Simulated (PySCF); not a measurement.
Isomers of C5H3F6P, mass 207.988 u with the commonest isotopes. Computed with PBE0/pcSseg-1 in PySCF (dipole) on a GFN2-xTB geometry, gas phase. One conformer each, none proved a minimum here; rigid rotors.

Task: Order these by rotational constant B, largest first.
A. `[CH2:1]=[CH:2]/[C:3](=[P:4]/[C:5]([F:6])([F:7])[F:8])[C:9]([F:10])([F:11])[F:12]` with C1–C2–C3–P4 176°
B. `[CH3:1][P:2]([C:3]([F:4])=[C:5]([F:6])[F:7])[C:8]([F:9])=[C:10]([F:11])[F:12]` with C1–P2–C3–F4 11°, C1–P2–C8–F9 109°
C. `[CH2:1]=[CH:2][P:3]=[C:4]([C:5]([F:6])([F:7])[F:8])[C:9]([F:10])([F:11])[F:12]` with C1–C2–P3–C4 178°

Result: C (691.9 MHz), A (583.5 MHz), B (506.1 MHz).

Task: Order these by rotational constant C, smallest first.
A. `[CH2:1]=[CH:2]/[C:3](=[P:4]/[C:5]([F:6])([F:7])[F:8])[C:9]([F:10])([F:11])[F:12]` with C1–C2–C3–P4 176°
B. `[CH2:1]=[CH:2][P:3]=[C:4]([C:5]([F:6])([F:7])[F:8])[C:9]([F:10])([F:11])[F:12]` with C1–C2–P3–C4 178°
C. `[CH3:1][P:2]([C:3]([F:4])=[C:5]([F:6])[F:7])[C:8]([F:9])=[C:10]([F:11])[F:12]` with C1–P2–C3–F4 11°, C1–P2–C8–F9 109°

Result: C (423.6 MHz), A (485.5 MHz), B (497.8 MHz).

Task: Order these by out-of-plane moment Σ m c² = (Ia + Ib − Ic)/2, smallest first.
A. `[CH2:1]=[CH:2]/[C:3](=[P:4]/[C:5]([F:6])([F:7])[F:8])[C:9]([F:10])([F:11])[F:12]` with C1–C2–C3–P4 176°
B. `[CH3:1][P:2]([C:3]([F:4])=[C:5]([F:6])[F:7])[C:8]([F:9])=[C:10]([F:11])[F:12]` with C1–P2–C3–F4 11°, C1–P2–C8–F9 109°
C. `[CH2:1]=[CH:2][P:3]=[C:4]([C:5]([F:6])([F:7])[F:8])[C:9]([F:10])([F:11])[F:12]` with C1–C2–P3–C4 178°

Result: C (87.67 u·Å²), A (89.10 u·Å²), B (93.41 u·Å²).

| SMILES | point group | Ia (u·Å²) | Ib (u·Å²) | Ic (u·Å²) | κ | μa (D) | μb (D) | μc (D) |
| --- | --- | --- | --- | --- | --- | --- | --- | --- |
| C=CP=C(C(F)(F)F)C(F)(F)F | near Cs | 460.16 | 730.42 | 1015.25 | -0.35 | 4.09 | 1.11 | 0.00 |
| CP(C(F)=C(F)F)C(F)=C(F)F | C1 | 381.20 | 998.63 | 1193.01 | -0.82 | 0.53 | 1.62 | 0.01 |
| C=C/C(=P/C(F)(F)F)C(F)(F)F | near Cs | 352.95 | 866.12 | 1040.86 | -0.79 | 2.18 | 2.33 | 0.02 |

Timing: 3 timed runs behind this (PBE0/pcSseg-1 NMR shielding; inputs of 15 atoms) took 48 s to 2.1 min of wall time each, on one thread of AMD EPYC 7R43 or Arm Neoverse V1 (where recorded). Some hosts were shared, so the times are rough.
